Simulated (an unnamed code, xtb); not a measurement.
Two structures of C2H2AlFMg

Structure a: `[F][Al]1[CH]=[CH][Mg]1`, a singlet. Structure b: a singlet given by its coordinates. Both are isolated molecules in the gas phase, relaxed with B3LYP/6-31G*.

a (Å):

```xyz
7

C    -0.7071   -0.2058   -0.4511
C    -0.3532   -1.0701    0.5192
Al   -2.0017   -0.8930   -1.8235
F    -2.5702    0.0078   -3.1068
Mg   -1.4916   -2.7596   -0.0743
H    -0.3127    0.8184   -0.4937
H     0.3459   -0.7853    1.3092
```

b (Å):

```json
{"atom": "C", "x (Å)": "-1.4321", "y (Å)": "-0.4293", "z (Å)": "1.3477"}
{"atom": "C", "x (Å)": "-1.2466", "y (Å)": "0.3367", "z (Å)": "0.3659"}
{"atom": "Al", "x (Å)": "-1.0361", "y (Å)": "-1.8603", "z (Å)": "0.1832"}
{"atom": "F", "x (Å)": "-0.8730", "y (Å)": "-1.4861", "z (Å)": "-1.5407"}
{"atom": "Mg", "x (Å)": "-0.9772", "y (Å)": "0.5323", "z (Å)": "-1.7356"}
{"atom": "H", "x (Å)": "-0.8328", "y (Å)": "1.3631", "z (Å)": "-3.2163"}
{"atom": "H", "x (Å)": "-0.8014", "y (Å)": "-3.3975", "z (Å)": "0.3906"}
```

Close contacts (Å): C1–C2 1.26, C1–Al3 1.89, C2–Al3 2.21, C2–Mg5 2.13, Al3–F4 1.77, F4–Mg5 2.03, Al3–H7 1.57, Mg5–H6 1.70.

Which of the two would you expect CCSD(T)/def2-SVP + ΔMP2/def2-TZVPP electronic energies to favour?

Structure b; the calculation gives E(b) − E(a) = −18.1 kJ/mol.

Level by level:

```tsv
level	geometry	E(b) − E(a) (kJ/mol)	departure from the last row (kJ/mol)	job, with rough time for the two
B3LYP/6-31G*	B3LYP/6-31G*	−15.9	+2.2	optimisation, 5.3 min
HF/def2-SVP	B3LYP/6-31G*	−64.4	−46.3	part of the CCSD(T) run
MP2/def2-SVP	B3LYP/6-31G*	−55.0	−36.9	part of the CCSD(T) run
CCSD(T)/def2-SVP	B3LYP/6-31G*	−43.9	−25.8	single point
CCSD(T)/def2-SVP + ΔMP2/def2-TZVPP	B3LYP/6-31G*	−18.1		single point, 44 s
```

None of the levels shown reverses the order. The largest departure from CCSD(T)/def2-SVP + ΔMP2/def2-TZVPP is that of HF/def2-SVP, 46.3 kJ/mol. Levels run at GFN2-xTB geometries aren't shown. The last row adds to CCSD(T) the change of the MP2 difference between the two basis sets, here +25.8 kJ/mol, a large step that makes the value less sure.

With harmonic frequencies from B3LYP/6-31G* (ideal gas, rigid rotor, one conformer each, 298.15 K, 1 atm): on the last row, ΔE + ΔZPE = −42.5 kJ/mol. A mode under 50 cm⁻¹ makes harmonic enthalpies and free energies unreliable, so none is given.

The correlated steps freeze 9 core orbitals; the last core shell of Mg is correlated, in a basis made for valence electrons. Programs: unnamed code; the last row on 1 thread of AMD EPYC (Zen 3) on a shared host.

Time and hardware: 14 timed runs behind this (inputs of 7 atoms), on one thread of AMD EPYC (Zen 3). The machines were shared, and the unnamed code was a development build.
